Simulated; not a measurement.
Values are calculated unless marked as measured or tabulated.
Initial-state core-level shifts of the bohrium ion Bh+ when its valence configuration changes from [Rn] 5f14 6d4 7s2. Code: a radial shooting solver on a logarithmic mesh with Libxc functionals. Model: Dirac Kohn-Sham, BLYP, spin-unpolarised, spherical densities, finite nucleus; open shells fill j = l - 1/2 first; Fermi nuclear charge, rms radius 5.97 fm (estimated from 0.836 A^(1/3) + 0.57 fm). Shifts are changes of the shell-averaged eigenvalues in eV (positive: less bound); the change of the density at the nucleus, which sets a Mossbauer isomer shift, is in e/bohr^3, on a base of 2.245e+07.

| valence | 1s | 3d | 4p | 5s | density at nucleus |
|---|---|---|---|---|---|
| 5f12 6d4 7s2 7p2 | -20.434 | -22.948 | -22.548 | -21.749 | +1982 |
| 5f14 6d3.5 7s2 7p0.5 | -1.554 | -1.600 | -1.590 | -1.586 | +162 |
| 5f13 6d4 7s2 7p1 | -10.015 | -11.216 | -11.043 | -10.688 | +946 |
| 5f14 6d3 7s2 7p1 | -3.135 | -3.229 | -3.209 | -3.200 | +336 |
| 5f14 6d4 7s1 7p1 | -1.137 | -1.131 | -1.136 | -1.135 | -791 |
| 5f14 6d5 7s1 | +1.338 | +1.466 | +1.451 | +1.451 | -998 |
| 5f12.5 6d4.5 7s2 7p1 | -13.760 | -15.523 | -15.255 | -14.698 | +1278 |
| 5f13 6d5 7s1 7p1 | -8.404 | -9.457 | -9.306 | -8.961 | -208 |
| 5f13 6d5 7s2 | -7.281 | -8.340 | -8.185 | -7.840 | +633 |

Timing: 10 timed runs behind this took 0.26 to 0.28 s of wall time each (median 0.27 s), on one thread (processor not recorded).
